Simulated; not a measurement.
The numbers below are computed, except where a source is named.
Eu4+, configuration [Xe] 4f5. Code: a radial shooting solver on a logarithmic mesh with Libxc functionals. Model: scalar-relativistic Kohn-Sham, BLYP, spin-polarised, spherical densities, finite nucleus; open shells are filled with parallel spins first (spin-orbit coupling, left out, can overturn this in heavy ions); Fermi nuclear charge, rms radius 5.1115 fm.

Unscreened Slater integrals over Kohn-Sham orbitals (eV). They are taken over the spin-up orbitals. Empty in this configuration: 5d.

\begin{tabular}{lr}
integral & value \\ \hline
F0(4f,4f) & 30.740 \\
F2(4f,4f) & 14.740 \\
F4(4f,4f) & 9.2727 \\
F6(4f,4f) & 6.6778 \\
F0(4f,5p) & 19.673 \\
F2(4f,5p) & 6.9054 \\
G2(4f,5p) & 3.4194 \\
G4(4f,5p) & 2.7037 \\
F0(4f,5s) & 21.733 \\
G3(4f,5s) & 3.9937 \\
F0(4f,4d) & 33.779 \\
F2(4f,4d) & 16.315 \\
F4(4f,4d) & 10.442 \\
G1(4f,4d) & 19.207 \\
G3(4f,4d) & 12.098 \\
G5(4f,4d) & 8.5639 \\
F0(4f,5d) & 15.563 \\
F2(4f,5d) & 4.2715 \\
F4(4f,5d) & 2.1415 \\
G1(4f,5d) & 1.8874 \\
G3(4f,5d) & 1.6130 \\
G5(4f,5d) & 1.2520 \\
F0(5p,5p) & 16.424 \\
F2(5p,5p) & 8.9035 \\
F0(5p,5s) & 17.405 \\
G1(5p,5s) & 11.738 \\
F0(5p,4d) & 20.436 \\
F2(5p,4d) & 5.9443 \\
G1(5p,4d) & 1.6699 \\
G3(5p,4d) & 1.6401 \\
F0(5p,5d) & 13.917 \\
F2(5p,5d) & 6.9945 \\
G1(5p,5d) & 8.3362 \\
G3(5p,5d) & 5.2017 \\
F0(5s,5s) & 18.651 \\
F0(5s,4d) & 22.755 \\
G2(5s,4d) & 2.4629 \\
F0(5s,5d) & 14.434 \\
G2(5s,5d) & 5.4983 \\
F0(4d,4d) & 37.860 \\
F2(4d,4d) & 19.270 \\
F4(4d,4d) & 12.903 \\
F0(4d,5d) & 15.960 \\
F2(4d,5d) & 3.4389 \\
F4(4d,5d) & 1.4858 \\
G0(4d,5d) & 0.76922 \\
G2(4d,5d) & 0.92750 \\
G4(4d,5d) & 0.76845 \\
F0(5d,5d) & 12.392 \\
F2(5d,5d) & 6.6005 \\
F4(5d,5d) & 4.4286 \\
\end{tabular}

Derived for the open shells (J is the average intra-shell exchange parameter used in DFT+U). 4f: F4/F2 = 0.629, F6/F2 = 0.453, J = (286 F2 + 195 F4 + 250 F6)/6435 = 1.196 eV.

The calculation behind this took 0.62 s on one thread of Intel Xeon Platinum 8259CL. The host was shared with other jobs.
